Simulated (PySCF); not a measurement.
Estimate the missing entries of this data sheet.

Compound: GeCl(vinyl)3, C6H9ClGe.
SMILES: `C=[CH][Ge]([Cl])([CH]=C)[CH]=C`

```json
{"property": "rotational constants A, B, C", "level": "PBE0-D3(BJ)/def2-SVP", "value": "?"}
{"property": "dipole moment", "level": "PBE0/def2-SVPD", "value": "?"}
{"property": "HOMO energy", "level": "PBE0/def2-SVPD", "value": "-7.93 eV"}
{"property": "LUMO energy", "level": "PBE0/def2-SVPD", "value": "-0.72 eV"}
{"property": "lowest singlet excitation", "level": "TDDFT PBE0/def2-SVPD", "value": "5.89 eV (210 nm, f = 0.000)"}
{"property": "lowest triplet excitation (Tamm–Dancoff)", "level": "TDA PBE0/def2-SVPD", "value": "4.19 eV"}
{"property": "static isotropic polarisability", "level": "PBE0/def2-SVPD", "value": "?"}
{"property": "electronic spatial extent ⟨r²⟩ about the centre of nuclear charge", "level": "PBE0/def2-SVPD", "value": "1519 bohr²"}
{"property": "13C chemical shifts (computed TMS as zero) by class", "level": "GIAO B3LYP/pcSseg-1 (pcSseg-2 on Ge)", "value": "143.1 (3 C), 141.5 (3 C) ppm"}
{"property": "1H chemical shifts (computed TMS as zero) by class", "level": "GIAO B3LYP/pcSseg-1 (pcSseg-2 on Ge)", "value": "?"}
{"property": "isotropic shieldings of nuclei other than C and H, by class", "level": "GIAO B3LYP/pcSseg-1 (pcSseg-2 on Ge)", "value": "?"}
{"property": "core binding energies", "level": "ΔSCF SCAN, pcX-2 on the ionised atom, pcseg-1 elsewhere, spin-free X2C, 2p3/2 from a spin–orbit splitting computed afterwards within the 2p shell", "value": "Cl2p3/2 205.1, C1s 290.1 (×3), C1s 290.3 (×3), Cl1s 2827.7 eV"}
```

Gas-phase values; electronic properties from PySCF, density fitting. Geometry: PBE0-D3(BJ)/def2-SVP, one conformer, isolated molecule. Relativistic effects, spin–orbit coupling among them, are left out (core-ionisation runs apart) although an element past zinc is present. Atoms bound to Ge lack the heavy atom's spin–orbit term in their shielding, so their NMR values are less reliable.

(1) What are the rotational constants A, B, C?

(2) The dipole moment?

(3) What are the 1H chemical shifts (computed TMS as zero) by class?

(4) What are the isotropic shieldings of nuclei other than C and H, by class?

(5) What is the static isotropic polarisability?

Answers

(1) 1.199, 1.181, 1.001 GHz.

(2) 2.27 D.

(3) 6.42 (3 H), 6.32 (3 H), 6.27 (1 H), 6.26 (1 H), 6.25 (1 H) ppm.

(4) 1042 (1 Cl), 1244 (1 Ge) ppm.

(5) 115.3 au.

The principal polarisabilities are 108.2, 118.2 and 119.6 au; their mean is the isotropic value. With B = h/(8π²I), that is 505.379 GHz u Å² over I, the principal moments of inertia are 421.4, 427.9 and 504.9 u Å² (most abundant isotopes); the inertial defect Ic − Ia − Ib is -344.4 u Å² (zero for a rigid planar frame, negative otherwise). No computed singlet falls in the visible range (750 to 380 nm, 1.65 to 3.26 eV); S1 lies 2.63 eV above its blue end. The rotational constants are those of a nearly oblate symmetric top. The polarisability is 17.09 Å³ as a volume (1 au = 0.148185 Å³), or 1.23 au for each of the 94 electrons.

Time and hardware: 4 timed runs behind this (inputs of 17 atoms) needed 2.3 to 6.4 min of wall time each, on one thread of Intel Xeon at 2.5 GHz. Of these: B3LYP/pcSseg-1 Ge:pcSseg-2 NMR shielding, 2.4 min; TDDFT PBE0/def2-SVPD, 4.2 min; PBE0-D3(BJ)/def2-SVP geometry optimisation, 6.4 min. The times give a sense of scale, and aren't a controlled comparison. The hosts were shared with other jobs, which can slow a run.
